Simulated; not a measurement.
cis-[Mn(NCS)2(H2O)4]+ (C2H8MnN2O4S2⁺) was relaxed with PBE-D4 (def2-SVP) in these states: charge +1 quintet, charge +1 triplet. The geometries follow in no particular order.

A:

```csv
atom,x (Å),y (Å),z (Å)
Mn1,-0.063,0.277,0.177
N2,-0.224,-1.506,0.622
C3,0.087,-2.673,0.442
S4,0.438,-4.208,0.266
O5,0.005,2.351,-0.082
H6,0.342,2.522,-0.988
H7,0.636,2.801,0.517
N8,0.584,0.083,-1.542
C9,0.691,-0.605,-2.545
S10,0.877,-1.440,-3.879
O11,-0.755,0.774,2.088
H12,-0.925,-0.064,2.569
H13,-1.612,1.249,2.086
O14,1.830,0.390,0.852
H15,2.400,0.218,0.070
H16,2.056,-0.314,1.496
O17,-1.983,0.281,-0.425
H18,-2.291,-0.650,-0.351
H19,-2.093,0.514,-1.372
```

B:

Cartesian coordinates in Å:
```
Mn 0.003 0.172 -0.023
N -1.100 -0.900 1.044
C -1.247 -2.080 1.334
S -1.475 -3.591 1.735
O 1.086 1.594 -1.197
H 1.698 1.064 -1.751
H 1.671 2.033 -0.539
N 1.071 -1.170 -0.772
C 1.182 -2.389 -0.743
S 1.364 -3.958 -0.735
O -1.035 1.880 0.738
H -1.662 1.528 1.407
H -1.608 2.154 -0.012
O 1.656 0.920 1.404
H 2.319 0.235 1.622
H 1.425 1.333 2.260
O -1.634 0.569 -1.602
H -2.317 -0.131 -1.634
H -1.395 0.736 -2.535
```

**Question.** Judge from the bond lengths which geometry belongs to which state (an estimate).

**Answer.** A is the charge +1 triplet (Mn1–O14 2.013 Å, Mn1–O17 2.012 Å, Mn1–O5 2.091 Å); B is the charge +1 quintet (Mn1–O14 2.309 Å, Mn1–O17 2.308 Å, Mn1–O5 2.139 Å).

The name describes the triplet; other states may take another shape.

Time and hardware: of two timed runs behind this (PBE-D4/def2-SVP relaxation; inputs of 19 atoms), the shorter took 27 s of wall time and the longer 2.1 min, on one NVIDIA H100 GPU, with 2 threads of AMD EPYC 7R13. Launch command: `dft run in.yaml --threads 2 --pin off --events-out ev --progress --plain --max-ram 22528MiB --backend cuda --devices 0, --max-vram 18GiB`. The hosts and some GPUs were shared, so the times are rough. The program was a development build.
